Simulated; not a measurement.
A set of 12 reactions (redistribution), with CCSD(T)/CBS values in kJ/mol:

```tsv
reaction	ΔE
`[SH][SnH3]` + `BC[SiH2]O` → `O[SiH2][CH2][SnH3]` + `BS`	-16.2
`NC(F)[TeH]` + `O=[C](S)[AlH][OH]` → `O=C(S)[TeH]` + `N[CH](F)[AlH][OH]`	-17.4
`[SiH3][Te]CCl` + `[SiH3]N[SiH2]Cl` → `ClC[TeH]` + `[SiH3][SiH2]N[SiH2]Cl`	62.1
`C[NH][GeH2][NH]C` + `[Cl][GeH2][Cl]` → 2 `C[NH][GeH2][Cl]`	-25.8
`B[SiH](S)[SiH2]C` + `BO[SiH](C)F` → `C[SiH2][SiH2]S` + `BBO[SiH](C)F`	7.5
`BN([SiH3])[SiH2]F` + `C=C[SiH2]O[SiH3]` → `C=C[SiH2]O[SiH2]F` + `BN([SiH3])[SiH3]`	-6.6
`[F][GeH2][AlH2]` + `NC[SiH3]` → `[NH2][GeH2][F]` + `[AlH2][CH2][SiH3]`	-113.6
`N[SiH](S)CCl` + `[Cl][GeH2][Cl]` → `N[SiH](Cl)CCl` + `[SH][GeH2][Cl]`	-19.4
`C[O][In]([OH])[OH]` + `[Cl][Sn][Br]` → `C[O][In]([OH])[Br]` + `[OH][Sn][Cl]`	-29.5
`BN([SiH3])[SiH2]F` + `CCO[SiH2]Cl` → `[SiH3]CO[SiH2]Cl` + `BN(C)[SiH2]F`	106.2
`[NH2][SnH]([OH])[SiH2]F` + `BC(C)F` → `[CH3][SnH]([NH2])[OH]` + `BC(F)[SiH2]F`	-13.6
`O[SiH]([SiH3])Cl` + `[CH3][Sn]([F])([F])[Cl]` → `[CH3][Sn]([F])([F])[SiH3]` + `O[SiH](Cl)Cl`	-52.7
```

Gas-phase electronic energies from the program, PBE0-D4/def2-TZVP geometries. CCSD(T)/CBS adds triple-zeta CCSD(T) − MP2 to the extrapolated MP2 energy (def2 sets, frozen cores). This one scheme is used for every species. Functionals use def2-TZVPP. B3LYP here is the variant with VWN-RPA as its local correlation; programs differ in this. Elements past krypton have def2 core potentials. For Br, Ge, In, Sn, Te outer-core shells are correlated without core-valence functions, which leaves a few kJ/mol of doubt a bond. Scalar relativity is left out up to krypton. Each species was taken in one conformer, which may not be the lowest.

Give the mean, mean absolute and largest difference (level minus CCSD(T)/CBS, kJ/mol) for: r2SCAN-D4, PBE0-D4, ωB97X-V, B2PLYP, PBE, PBE0, B3LYP, MP2/def2-TZVPP, SCS-MP2/def2-TZVPP, HF/def2-QZVPP, SCS-MP2/def2-QZVPP, HF/CBS(def2), MP2/CBS(def2), CCSD/CBS(def2). (Best estimate.)

The program gave:
```csv
level,mean,mean absolute,largest
r2SCAN-D4,-0.6,2.2,-5.1
PBE0-D4,1.0,4.1,12.9
ωB97X-V,0.2,3.4,-6.7
B2PLYP,-0.1,2.1,4.6
PBE,0.5,6.0,19.9
PBE0,1.1,4.5,14.2
B3LYP,1.0,4.8,13.6
MP2/def2-TZVPP,-1.9,4.2,-13.8
SCS-MP2/def2-TZVPP,-0.6,2.1,-7.4
HF/def2-QZVPP,4.7,7.3,22.5
SCS-MP2/def2-QZVPP,0.0,2.4,8.4
HF/CBS(def2),4.7,7.3,22.7
MP2/CBS(def2),-0.9,4.3,-13.0
CCSD/CBS(def2),0.6,1.2,3.8
```

The largest T1 diagnostic in the set is 0.017, for `O=[C](S)[AlH][OH]` (customary mark 0.02).

CCSD(T)/CBS is a level of theory with its own doubt, and the functionals carry their triple-zeta basis error, so these figures describe this set and don't rank the functionals.

Wall-clock times of runs on species here (3 to 15 atoms): PBE0-D4/def2-TZVPP single point (45 runs), 0.55 to 14 s each on 2 to 4 threads, plus one NVIDIA H100 GPU for 2 of the runs; wB97X-V/def2-TZVPP single point (45 runs), 1.6 to 20 s each on 2 to 4 threads, plus one NVIDIA H100 GPU for 2 of the runs; CCSD(T)/def2-TZVPP single point (45 runs), 1.5 s to 19 min each on 2 to 4 threads, plus one NVIDIA H100 GPU for 9 of the runs; PBE0-D4/def2-TZVP vibrational analysis (29 runs), 8 s to 6.3 min each on 2 to 4 threads, plus one NVIDIA H100 GPU for one of the runs. They ran on various AMD EPYC, Arm Neoverse and Intel Xeon processors (where recorded). Some hosts and some GPUs were shared, and the program was a development build.
